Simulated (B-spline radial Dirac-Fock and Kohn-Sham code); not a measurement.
Rn⁵⁺: non-radiative channels of the N3 vacancy

System: the Rn⁵⁺ ion, configuration [Xe] 4f14 5d10 6s2 6p1.

Input file task.json (cfg lists n, l and occupation; rrms is the nuclear radius in fm):

```json
{"items": [{
  "Z": 86,
  "q": 5,
  "cfg": [[1, 0, 2], [2, 0, 2], [2, 1, 6], [3, 0, 2], [3, 1, 6], [3, 2, 10], [4, 0, 2], [4, 1, 6], [4, 2, 10], [4, 3, 14], [5, 0, 2], [5, 1, 6], [5, 2, 10], [6, 0, 2], [6, 1, 1]],
  "A": 222,
  "rrms": 5.6915,
  "do": ["binding", "quiet", "decay"],
  "holes": ["K", "L1", "L2", "L3", "M1", "M2", "M3", "M4", "M5", "N1", "N2", "N3", "N4", "N5", "N6", "N7"]
}]}
```

Launch: `python xray_run.py task.json out`

Level of theory: independent-particle rates on relativistic LDA orbitals of the hole state (multipoles up to L = 3, Coulomb Auger matrix elements, transition energies from Dirac-Fock); an atomic code on a B-spline grid. Kinetic energies are configuration averages from the vacuum level; the two-hole energies are estimated from single-hole states.

```tsv
transition	kinetic energy (eV)	width (meV)	share (%)
N3-N5O2	8.36	1120	13.6
N3-N4O3	13.28	484	5.9
N3-N5O3	42.75	1330	16.2
N3-N4O4	96.88	151	1.8
N3-N4O5	101.4	244	3.0
N3-N5O4	125.8	1060	12.9
N3-N5O5	130.9	1280	15.6
N3-N5P1	169.0	196	2.4
N3-N6N7	239.5	81.6	1.0
N3-N7O1	266.0	165	2.0
N3-N7O2	321.1	140	1.7
N3-N6O3	348.5	477	5.8
N3-N7O3	355.4	582	7.1
N3-N6O5	436.5	75.6	0.9
N3-N7O5	443.4	96.2	1.2
N3-O3O5	541.4	87.1	1.1
```

Coster-Kronig rates are the weakest part of this model and often come out 1.5 to 2.5 times too large. Channels within a few eV of threshold rest on estimated energies and may be closed in reality. The listed channels hold 92 % of the non-radiative rate. Summed by principal shells, of 8.21 eV in all: NNO 89.4 %, NNP 4.6 %, NOO 4.1 %, NNN 1.6 %, NOP 0.3 %.

Values without a named source are computed, but for edge energies of neutral atoms, which are taken from tables.
